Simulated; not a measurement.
# Nudged elastic band run: CH7AlOS

Input file:

```yaml
crystal:
  periodic: [false, false, false]
  atoms:
    - { symbol: Al, position_ang: [-0.837153, -1.088755, 0.53123] }
    - { symbol: S, position_ang: [0.928965, -1.818125, 1.738304] }
    - { symbol: H, position_ang: [-1.499453, -2.173905, -0.420027] }
    - { symbol: H, position_ang: [-1.679601, 0.09002, 1.204723] }
    - { symbol: H, position_ang: [1.235385, -0.198195, -0.194316] }
    - { symbol: O, position_ang: [0.386634, -0.060523, -0.658407] }
    - { symbol: C, position_ang: [0.207036, 1.273121, -1.12179] }
    - { symbol: H, position_ang: [0.81878, -0.851536, 2.677781] }
    - { symbol: H, position_ang: [0.186579, 1.987358, -0.284327] }
    - { symbol: H, position_ang: [-0.755824, 1.307336, -1.645962] }
    - { symbol: H, position_ang: [1.008553, 1.533207, -1.827308] }
basis:
  gaussian: { orbitals: def2-SVP }
hamiltonian:
  xc: pbe0
  dispersion: d4
neb:
  order_check: false
  images: 9
  f_tol: 0.05
  max_iterations: 60
  final_atoms:
    - { symbol: Al, position_ang: [-1.09126819, -0.85664605, 0.22933197] }
    - { symbol: S, position_ang: [0.96174177, -1.55416083, 1.68793612] }
    - { symbol: H, position_ang: [-1.44161271, -2.34134299, -0.21525229] }
    - { symbol: H, position_ang: [-1.88833671, -0.05885454, 1.3601612] }
    - { symbol: H, position_ang: [1.73054734, -1.79296932, 0.60233275] }
    - { symbol: O, position_ang: [-0.22626633, 0.06711294, -0.93898624] }
    - { symbol: C, position_ang: [0.05381165, 1.41143228, -1.10246235] }
    - { symbol: H, position_ang: [1.47028649, -0.31327273, 1.85867161] }
    - { symbol: H, position_ang: [-0.45149408, 2.05954274, -0.35622696] }
    - { symbol: H, position_ang: [-0.25942447, 1.76656362, -2.10313486] }
    - { symbol: H, position_ang: [1.14191625, 1.61259789, -1.02246996] }
  initial_path:
    images:
      - { positions_ang: [[-0.837153, -1.088755, 0.53123], [0.928965, -1.818125, 1.738304], [-1.499453, -2.173905, -0.420027], [-1.679601, 0.09002, 1.204723], [1.235385, -0.198195, -0.194316], [0.386634, -0.060523, -0.658407], [0.207036, 1.273121, -1.12179], [0.81878, -0.851536, 2.677781], [0.186579, 1.987358, -0.284327], [-0.755824, 1.307336, -1.645962], [1.008553, 1.533207, -1.827308]] }
      - { positions_ang: [[-0.90374688, -1.1237592, 0.52960565], [0.99609044, -1.76162956, 1.69143402], [-1.51245912, -2.21715648, -0.42401104], [-1.77411138, -0.06312062, 1.27328755], [1.16757862, -0.21582197, -0.10105304], [0.31149795, 0.01016363, -0.61449337], [0.2384528, 1.30005757, -1.13857136], [0.85535911, -0.81252472, 2.63599004], [0.28989765, 2.03415238, -0.33899589], [-0.70714378, 1.39399879, -1.66948144], [1.03848559, 1.45564319, -1.84381012]] }
      - { positions_ang: [[-0.97034076, -1.15876339, 0.52798131], [1.06321587, -1.70513412, 1.64456403], [-1.52546524, -2.26040796, -0.42799508], [-1.86862175, -0.21626125, 1.34185211], [1.09977223, -0.23344893, -0.00779008], [0.23636191, 0.08085025, -0.57057973], [0.26986959, 1.32699413, -1.15535272], [0.89193822, -0.77351345, 2.59419907], [0.3932163, 2.08094675, -0.39366478], [-0.65846355, 1.48066158, -1.69300088], [1.06841818, 1.37807938, -1.86031224]] }
      - { positions_ang: [[-1.03693464, -1.19376759, 0.52635696], [1.13034131, -1.64863868, 1.59769405], [-1.53847136, -2.30365944, -0.43197912], [-1.96313213, -0.36940187, 1.41041666], [1.03196585, -0.2510759, 0.08547287], [0.16122586, 0.15153688, -0.5266661], [0.30128639, 1.3539307, -1.17213409], [0.92851734, -0.73450217, 2.55240811], [0.49653495, 2.12774113, -0.44833367], [-0.60978333, 1.56732437, -1.71652031], [1.09835077, 1.30051557, -1.87681436]] }
      - { positions_ang: [[-1.10352852, -1.22877178, 0.52473262], [1.19746675, -1.59214324, 1.55082406], [-1.55147747, -2.34691092, -0.43596316], [-2.05764251, -0.5225425, 1.47898121], [0.96415946, -0.26870287, 0.17873583], [0.08608982, 0.2222235, -0.48275246], [0.33270318, 1.38086727, -1.18891545], [0.96509645, -0.6954909, 2.51061714], [0.59985359, 2.17453551, -0.50300256], [-0.56110311, 1.65398716, -1.74003975], [1.12828335, 1.22295176, -1.89331648]] }
      - { positions_ang: [[-1.1701224, -1.26377598, 0.52310827], [1.26459218, -1.5356478, 1.50395408], [-1.56448359, -2.39016239, -0.4399472], [-2.15215288, -0.67568312, 1.54754577], [0.89635308, -0.28632983, 0.27199879], [0.01095377, 0.29291013, -0.43883883], [0.36411998, 1.40780383, -1.20569681], [1.00167556, -0.65647962, 2.46882618], [0.70317224, 2.22132989, -0.55767145], [-0.51242288, 1.74064995, -1.76355919], [1.15821594, 1.14538795, -1.90981861]] }
      - { positions_ang: [[-1.15435155, -1.18234999, 0.46435301], [1.2040221, -1.53935041, 1.54075049], [-1.53990942, -2.38039851, -0.39500822], [-2.09938965, -0.55231741, 1.51006885], [1.06319193, -0.58765773, 0.33806558], [-0.03649025, 0.24775069, -0.53886831], [0.30205831, 1.40852952, -1.18504992], [1.09539775, -0.58783824, 2.34679527], [0.47223898, 2.18897246, -0.51738256], [-0.4618232, 1.74583268, -1.83147432], [1.15495601, 1.23882994, -1.73234888]] }
      - { positions_ang: [[-1.13858071, -1.10092401, 0.40559775], [1.14345202, -1.54305301, 1.57754689], [-1.51533524, -2.37063463, -0.35006923], [-2.04662641, -0.42895169, 1.47259194], [1.23003078, -0.88898563, 0.40413237], [-0.08393427, 0.20259125, -0.63889779], [0.23999665, 1.40925521, -1.16440302], [1.18911993, -0.51919686, 2.22476435], [0.24130571, 2.15661503, -0.47709366], [-0.41122352, 1.75101542, -1.89938946], [1.15169607, 1.33227192, -1.55487915]] }
      - { positions_ang: [[-1.12280987, -1.01949802, 0.34684249], [1.08288193, -1.54675562, 1.6143433], [-1.49076106, -2.36087075, -0.30513025], [-1.99386318, -0.30558597, 1.43511503], [1.39686963, -1.19031353, 0.47019916], [-0.13137829, 0.15743181, -0.73892727], [0.17793498, 1.4099809, -1.14375613], [1.28284212, -0.45055549, 2.10273344], [0.01037245, 2.1242576, -0.43680476], [-0.36062384, 1.75619815, -1.96730459], [1.14843613, 1.42571391, -1.37740942]] }
      - { positions_ang: [[-1.10703903, -0.93807204, 0.28808723], [1.02231185, -1.55045822, 1.65113971], [-1.46618689, -2.35110687, -0.26019127], [-1.94109994, -0.18222026, 1.39763811], [1.56370849, -1.49164143, 0.53626596], [-0.17882231, 0.11227238, -0.83895675], [0.11587331, 1.41070659, -1.12310924], [1.3765643, -0.38191411, 1.98070253], [-0.22056081, 2.09190017, -0.39651586], [-0.31002415, 1.76138088, -2.03521973], [1.14517619, 1.5191559, -1.19993969]] }
      - { positions_ang: [[-1.09126819, -0.85664605, 0.22933197], [0.96174177, -1.55416083, 1.68793612], [-1.44161271, -2.34134299, -0.21525229], [-1.88833671, -0.05885454, 1.3601612], [1.73054734, -1.79296932, 0.60233275], [-0.22626633, 0.06711294, -0.93898624], [0.05381165, 1.41143228, -1.10246235], [1.47028649, -0.31327273, 1.85867161], [-0.45149408, 2.05954274, -0.35622696], [-0.25942447, 1.76656362, -2.10313486], [1.14191625, 1.61259789, -1.02246996]] }
```

Command:

```bash
$ dft run input.yaml --threads 2 --pin off --max-ram 3072MiB --backend cpu --events-out ev --progress --plain --runs-dir out
```

Output, in part (warnings, iteration lines, the closing report on the highest movable image, with atoms numbered from 0):

```
NEB end point (image 0): max|allowed force component| = 2.198e-2 eV/Å (the criterion of neb.relax_end_points is 1.000e-2)
NEB end point (image 10): max|allowed force component| = 2.583e-2 eV/Å (the criterion of neb.relax_end_points is 1.000e-2)
NEB iter   1: max|band force component| = 5.980e0 eV/Å  barrier→ = 2.0653 eV  barrier← = 1.5847 eV  Δτ_max = 0.2000 Å  (275 SCF iters)
NEB iter   2: max|band force component| = 2.269e0 eV/Å  barrier→ = 0.8476 eV  barrier← = 0.3670 eV  Δτ_max = 0.2000 Å  (248 SCF iters)
NEB iter   3: max|band force component| = 1.210e0 eV/Å  barrier→ = 0.6745 eV  barrier← = 0.1939 eV  Δτ_max = 0.1952 Å  (252 SCF iters)
NEB iter   4: max|band force component| = 8.249e-1 eV/Å  barrier→ = 0.5877 eV  barrier← = 0.1071 eV  Δτ_max = 0.1982 Å  (247 SCF iters)
NEB iter   5: max|band force component| = 8.466e-1 eV/Å  barrier→ = 0.5587 eV  barrier← = 0.0781 eV  Δτ_max = 0.1988 Å  (244 SCF iters)
NEB iter   6: max|band force component| = 7.332e-1 eV/Å  barrier→ = 0.5682 eV  barrier← = 0.0876 eV  Δτ_max = 0.1862 Å  (240 SCF iters)
NEB iter   7: max|band force component| = 5.534e-1 eV/Å  barrier→ = 0.6093 eV  barrier← = 0.1288 eV  Δτ_max = 0.1991 Å  (243 SCF iters)
NEB iter   8: max|band force component| = 8.022e-1 eV/Å  barrier→ = 0.6288 eV  barrier← = 0.1482 eV  Δτ_max = 0.0999 Å  (244 SCF iters)
NEB iter   9: max|band force component| = 5.062e-1 eV/Å  barrier→ = 0.5801 eV  barrier← = 0.0995 eV  Δτ_max = 0.1004 Å  (250 SCF iters)
NEB iter  10: max|band force component| = 2.475e-1 eV/Å  barrier→ = 0.5451 eV  barrier← = 0.0645 eV  CI = image 5  Δτ_max = 0.2000 Å  (240 SCF iters)
NEB iter  11: max|band force component| = 5.009e-1 eV/Å  barrier→ = 0.5959 eV  barrier← = 0.1154 eV  CI = image 5  Δτ_max = 0.1009 Å  (243 SCF iters)
NEB iter  12: max|band force component| = 4.268e-1 eV/Å  barrier→ = 0.5843 eV  barrier← = 0.1037 eV  CI = image 5  Δτ_max = 0.0728 Å  (249 SCF iters)
NEB iter  13: max|band force component| = 4.443e-1 eV/Å  barrier→ = 0.5733 eV  barrier← = 0.0927 eV  CI = image 5  Δτ_max = 0.0363 Å  (247 SCF iters)
NEB iter  14: max|band force component| = 2.260e-1 eV/Å  barrier→ = 0.5720 eV  barrier← = 0.0914 eV  CI = image 5  Δτ_max = 0.0727 Å  (243 SCF iters)
NEB iter  15: max|band force component| = 9.457e-2 eV/Å  barrier→ = 0.5698 eV  barrier← = 0.0892 eV  CI = image 5  Δτ_max = 0.0367 Å  (245 SCF iters)
NEB iter  16: max|band force component| = 5.474e-2 eV/Å  barrier→ = 0.5692 eV  barrier← = 0.0886 eV  CI = image 5  Δτ_max = 0.0991 Å  (233 SCF iters)
NEB iter  17: max|band force component| = 1.486e-1 eV/Å  barrier→ = 0.5690 eV  barrier← = 0.0884 eV  CI = image 5  Δτ_max = 0.0496 Å  (227 SCF iters)
NEB iter  18: max|band force component| = 2.547e-2 eV/Å  barrier→ = 0.5689 eV  barrier← = 0.0883 eV  CI = image 5  Δτ_max = 0.0000 Å  (451 SCF iters)
Total energy: -20613.00227583 eV, -757.5138616421 hartree
Atom 0 at    -1.009822    -0.936208     0.394275 Å, force     0.000746     0.003617     0.002644 eV/Å
Atom 1 at     1.125925    -1.692814     1.382358 Å, force     0.004498    -0.002382    -0.005477 eV/Å
Atom 2 at    -1.656221    -2.152521    -0.390860 Å, force     0.000874     0.001968    -0.000267 eV/Å
Atom 3 at    -1.778867    -0.074311     1.490990 Å, force    -0.001346    -0.001745    -0.001704 eV/Å
Atom 4 at     1.140845    -0.632098     0.323945 Å, force     0.004341    -0.003677     0.006949 eV/Å
Atom 5 at     0.209029     0.028642    -0.543774 Å, force    -0.002836    -0.001297     0.009273 eV/Å
Atom 6 at     0.213488     1.297021    -1.133074 Å, force    -0.004446     0.010052    -0.010861 eV/Å
Atom 7 at     1.088535    -0.797465     2.394420 Å, force    -0.004031    -0.001427     0.000696 eV/Å
Atom 8 at    -0.189427     2.072328    -0.455622 Å, force     0.001452    -0.001898    -0.000969 eV/Å
Atom 9 at    -0.386946     1.306207    -2.059531 Å, force    -0.000396    -0.001734     0.001060 eV/Å
Atom 10 at     1.243362     1.581222    -1.403225 Å, force     0.001145    -0.001477    -0.001343 eV/Å
Dipole moment:     0.293622     0.413329     0.037730 e Å
```

It converged. A vibrational analysis at the climbing image gives one clearly imaginary mode, 495i cm⁻¹: a first-order saddle point. The orbitals stay closed-shell, which can raise the energy where a bond breaks towards radicals; this wasn't checked here.

Final band (atoms are numbered from 1 in the order of the input):

| image | path coordinate (Å) | energy (eV) | H5–O6 (Å) | S2–H5 (Å) |
| --- | --- | --- | --- | --- |
| 0 | 0.00 | 0.00 | 0.98 | 2.54 |
| 1 | 0.35 | 0.00 | 0.98 | 2.50 |
| 2 | 0.69 | 0.02 | 0.98 | 2.41 |
| 3 | 1.04 | 0.06 | 0.99 | 2.22 |
| 4 | 1.39 | 0.32 | 1.10 | 1.83 |
| 5 | 1.73 | 0.57 | 1.43 | 1.50 |
| 6 | 2.19 | 0.52 | 1.88 | 1.38 |
| 7 | 2.64 | 0.51 | 2.31 | 1.36 |
| 8 | 3.10 | 0.50 | 2.61 | 1.35 |
| 9 | 3.55 | 0.49 | 2.92 | 1.35 |
| 10 | 4.01 | 0.48 | 3.11 | 1.35 |

The run took 3.7 min on 2 threads of Intel(R) Xeon(R) 6975P-C (Granite Rapids) (shared host), peak memory 0.23 GiB.
